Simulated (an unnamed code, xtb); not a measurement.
## CH3FSZn: 6 structures ranked

6 gas-phase structures of CH3FSZn, found in a search over its isomers (lower ones may exist). Each was relaxed with GFN2-xTB:

A. `[F][Zn][CH2]S`, a singlet
B. `[CH3][Zn][S]F`, a singlet
C. `F[CH2][Zn][SH]`, a singlet
D. `C[S][Zn][F]`, a singlet
E. a singlet given by its coordinates
F. a singlet given by its coordinates

E (Å):

```yaml
atoms:
  - { symbol: C, position_ang: [-1.2505, -0.4713, 0.0221] }
  - { symbol: F, position_ang: [-0.6637, 0.5798, 0.7282] }
  - { symbol: S, position_ang: [-1.3693, -0.0300, -1.7302] }
  - { symbol: Zn, position_ang: [-0.4277, 1.9329, -1.1272] }
  - { symbol: H, position_ang: [-2.2439, -0.6315, 0.4460] }
  - { symbol: H, position_ang: [-0.6126, -1.3473, 0.1547] }
  - { symbol: H, position_ang: [0.1861, 3.2119, -0.6846] }
```

Close contacts (Å): C1–F2 1.40, C1–S3 1.81, F2–Zn4 2.31, S3–Zn4 2.26, C1–H5 1.09, C1–H6 1.09, Zn4–H7 1.49.

F (Å):

```yaml
atoms:
  - { symbol: C, position_ang: [-1.6118, -0.8221, 0.1269] }
  - { symbol: F, position_ang: [0.7668, 0.8659, -0.1883] }
  - { symbol: S, position_ang: [-2.3773, 0.4523, -0.4951] }
  - { symbol: Zn, position_ang: [-0.3182, 2.0153, -0.8513] }
  - { symbol: H, position_ang: [-2.1770, -1.6959, 0.4195] }
  - { symbol: H, position_ang: [-0.5401, -0.8317, 0.2652] }
  - { symbol: H, position_ang: [-0.2506, 3.3537, -1.4151] }
```

Close contacts (Å): C1–S3 1.61, F2–Zn4 1.71, S3–Zn4 2.61, C1–H5 1.08, C1–H6 1.08, Zn4–H7 1.45.

Task: Which do you expect lowest at r2SCAN-D4/def2-SVP, and how would the others follow?

Result: Calculated order at r2SCAN-D4/def2-SVP: D (0.0), E (53.1), C (87.4), A (88.3), F (112.7), B (145.2) kJ/mol. Less than 1 kcal/mol parts C and A, so the order within that pair means little.

Energies above the lowest of each column, in kJ/mol; the last columns are at PBE-D3(BJ)/def2-SVP geometries and were run for some of them only (a dash: not run or not comparable):

```tsv
structure	GFN2-xTB	HF/STO-3G	r2SCAN-D4/def2-SVP	PBE-D3(BJ)/def2-SVP	CCSD(T)/def2-TZVP
D	0.0	0.0	0.0	0.0	0.0
E	60.1	350.7	53.1	113.4	143.8
C	142.6	228.7	87.4	108.4	133.7
A	85.4	122.2	88.3	–	–
F	80.5	568.0	112.7	–	–
B	164.0	316.2	145.2	–	–
```

Every level run on D puts it lowest or level with the lowest. CCSD(T)/def2-TZVP orders those it was run on as D (0.0), C (133.7), E (143.8) kJ/mol. Flexible structures stand in one conformer each, not always the lowest. Frequencies (PBE-D3(BJ)/def2-SVP) were run for C, D, E alone.

Over these structures GFN2-xTB departs from r2SCAN-D4/def2-SVP by 19.6 kJ/mol on average once a common shift is removed. The r2SCAN-D4/def2-SVP energy: about 3.9 s on a shared host (unnamed code).

Hardware for the timed runs behind this: 2 threads of AMD EPYC (Zen 3). The machines were shared, and the unnamed code was a development build.
